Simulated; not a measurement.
Exchange energies: the exact (Fock) value of the Kohn-Sham orbitals and density-functional approximations, in hartree. Species: Se+ [Ar] 3d10 4s2 4p3; No+ [Rn] 5f14 7s1; Cu+ [Ar] 3d10; Pr18+ [Kr] 4d5; P4+ [Ne] 3s1. Method: non-relativistic Kohn-Sham, r2SCAN, spin-polarised, spherical densities, point nucleus; meta-GGA in the generalised Kohn-Sham scheme; computed with a radial shooting solver on a logarithmic mesh with Libxc functionals. Every spin shell is full or empty, so the densities are truly spherical. Functionals are evaluated on that one density, not self-consistently.

[
 {"functional": "exact", "Se+": "-85.2570", "No+": "-511.714", "Cu+": "-65.5349", "Pr18+": "-191.245", "P4+": "-21.3189"},
 {"functional": "LDA", "Se+": "-80.470", "No+": "-494.47", "Cu+": "-61.771", "Pr18+": "-181.95", "P4+": "-19.528"},
 {"functional": "PBE", "Se+": "-84.954", "No+": "-510.18", "Cu+": "-65.493", "Pr18+": "-190.31", "P4+": "-21.183"},
 {"functional": "PBEsol", "Se+": "-83.111", "No+": "-503.55", "Cu+": "-63.972", "Pr18+": "-186.86", "P4+": "-20.533"},
 {"functional": "RPBE", "Se+": "-85.187", "No+": "-510.67", "Cu+": "-65.702", "Pr18+": "-190.71", "P4+": "-21.320"},
 {"functional": "OPTX", "Se+": "-86.019", "No+": "-523.03", "Cu+": "-66.205", "Pr18+": "-193.74", "P4+": "-21.316"},
 {"functional": "SOGGA", "Se+": "-83.095", "No+": "-503.52", "Cu+": "-63.957", "Pr18+": "-186.83", "P4+": "-20.522"},
 {"functional": "B86b", "Se+": "-85.369", "No+": "-511.76", "Cu+": "-65.831", "Pr18+": "-191.10", "P4+": "-21.322"},
 {"functional": "EV93", "Se+": "-85.361", "No+": "-508.97", "Cu+": "-65.937", "Pr18+": "-190.65", "P4+": "-21.619"},
 {"functional": "APBE", "Se+": "-85.686", "No+": "-512.87", "Cu+": "-66.093", "Pr18+": "-191.68", "P4+": "-21.433"},
 {"functional": "TPSS", "Se+": "-85.240", "No+": "-509.39", "Cu+": "-65.768", "Pr18+": "-190.55", "P4+": "-21.365"},
 {"functional": "SCAN", "Se+": "-85.505", "No+": "-511.81", "Cu+": "-65.855", "Pr18+": "-191.48", "P4+": "-21.376"},
 {"functional": "r2SCAN", "Se+": "-85.285", "No+": "-510.65", "Cu+": "-65.700", "Pr18+": "-190.96", "P4+": "-21.326"},
 {"functional": "MS2", "Se+": "-84.954", "No+": "-508.39", "Cu+": "-65.518", "Pr18+": "-190.03", "P4+": "-21.344"},
 {"functional": "MVS", "Se+": "-85.333", "No+": "-512.02", "Cu+": "-65.701", "Pr18+": "-191.30", "P4+": "-21.270"}
]

Time and hardware: 5 timed runs behind this needed 0.17 to 0.52 s of wall time each (median 0.28 s), on one thread (processor not recorded).
